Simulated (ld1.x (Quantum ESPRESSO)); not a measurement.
## Logarithmic derivatives: Ac, TM

ld1.x (Quantum ESPRESSO) 7.5 input, shortened:

```
&input
   title='Ac', zed=89., rel=1, dft='PZ', iswitch=3,
   config='[Rn] 5f0 6d1 7s0 7p0'
 /
 &inputp
   pseudotype=2, tm=.true., lloc=3,
   nlcc=.true., rcore=1.30
 /
4
7S  1  0   0.00   0.00  3.00  3.00  0.0
7P  2  1   0.00   0.00  4.20  4.20  0.0
6D  3  2   1.00   0.00  3.35  3.35  0.0
5F  4  3   0.00   0.00  1.40  1.40  0.0
 &test
   configts(1)='5f0 6d1 7s0 7p0'
 /
```

The phase is arctan(r·u′/u) with u = r·R(r), unwrapped; energies in Ry, scanned from -3 to 5 Ry. A pole is an energy at which the radial function vanishes at the test radius. The pseudo phase is shifted by a multiple of π to meet the all-electron one at the reference energy, and phase errors are pseudo minus all-electron; the curves can meet again beyond the range given. Levels narrower than the energy grid can be missing from the lists of poles.

| channel | radius (bohr) | reference energy (Ry) | poles, all-electron | poles, pseudo | unbroken range about the reference energy with phases within 0.05 rad | phase error 1 Ry above the reference energy (rad) |
| --- | --- | --- | --- | --- | --- | --- |
| s | 4.56 | -1.04 | -0.61, 2.43 | -0.63, 0.96, 3.96 | below -0.1 | -0.074 |
| p | 4.56 | -0.71 | -2.39, 0.15, 3.46 | -2.31, 0.06, 2.30 | -2.3 to 0.4 | -0.038 |
| d | 4.56 | -1.00 | -0.84, 1.45 | -2.87, -0.84, 1.44, 4.87 | -2.9 to 2.7 | +0.003 |
| f | 4.56 | -0.91 | -0.88, 0.78, 3.50 | -0.88, 0.78, 3.51 | the whole range | +0.001 |

Note: ghost states, extra bound levels that the all-electron valence spectrum of the same l lacks: s at -288.0 eV, p at -234.5 eV, s at -78.3 eV, d at -39.0 eV, p at -31.6 eV. A true bound ghost makes a file unfit for plane-wave use.

Phases in the d channel:

| E (Ry) | all-electron | pseudo |
| --- | --- | --- |
| -3.00 | 1.421 | 4.562 |
| -2.76 | 1.411 | 1.412 |
| -2.52 | 1.400 | 1.400 |
| -2.28 | 1.385 | 1.385 |
| -2.04 | 1.365 | 1.365 |
| -1.80 | 1.335 | 1.335 |
| -1.56 | 1.284 | 1.284 |
| -1.32 | 1.153 | 1.153 |
| -1.08 | -0.226 | -0.226 |
| -0.84 | -1.577 | -1.577 |
| -0.60 | -1.737 | -1.737 |
| -0.36 | -1.859 | -1.859 |
| -0.12 | -2.071 | -2.069 |
| 0.12 | -2.777 | -2.772 |
| 0.36 | -4.054 | -4.053 |
| 0.60 | -4.437 | -4.437 |
| 0.84 | -4.572 | -4.573 |
| 1.08 | -4.644 | -4.645 |
| 1.32 | -4.692 | -4.693 |
| 1.56 | -4.729 | -4.732 |
| 1.80 | -4.764 | -4.767 |
| 2.04 | -4.801 | -4.806 |
| 2.28 | -4.848 | -4.857 |
| 2.52 | -4.920 | -4.940 |
| 2.76 | -5.070 | -5.136 |
| 3.00 | -5.611 | -6.015 |
| 3.24 | -7.113 | -7.331 |
| 3.48 | -7.546 | -7.609 |
| 3.72 | -7.676 | -7.708 |
| 3.96 | -7.739 | -7.760 |
| 4.20 | -7.778 | -7.794 |
| 4.44 | -7.805 | -7.819 |
| 4.68 | -7.826 | -7.839 |
| 4.92 | -7.844 | -7.857 |

Cost: the calculation behind this took 3 s (wall time) on one thread (processor not recorded).
